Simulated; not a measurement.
Results of a calculation; reference values are marked as such.
Polarisability of neutral plutonium, [Rn] 5f6 7s2, at imaginary frequency. Level of theory: non-relativistic Kohn-Sham, LB94 model potential, spin-polarised, spherical densities, point nucleus; open shells are filled with parallel spins first (spin-orbit coupling, left out, can overturn this in heavy ions); relativity is left out, which matters for an element this heavy (a radial shooting solver on a logarithmic mesh with Libxc functionals). Response by self-consistent Sternheimer equations with the Hartree and adiabatic LDA kernel.

| w (hartree) | alpha1(iw) (bohr^3) |
|---|---|
| 0.00266 | 198.0 |
| 0.0143 | 194.5 |
| 0.0360 | 177.5 |
| 0.0697 | 139.1 |
| 0.118 | 91.91 |
| 0.186 | 54.98 |
| 0.280 | 32.64 |
| 0.413 | 20.19 |
| 0.605 | 13.01 |
| 0.892 | 8.406 |
| 1.35 | 5.168 |
| 2.12 | 2.888 |
| 3.59 | 1.393 |
| 6.94 | 0.5154 |
| 17.5 | 0.1153 |

Static values: alpha1 = 198.1 bohr^3 (29.36 angstrom^3; uncoupled 377.2). Recommended static value: 132 bohr^3 (Schwerdtfeger and Nagle, 2023 table).

Run time: the calculation behind this took 2 s of wall time on one thread (processor not recorded).
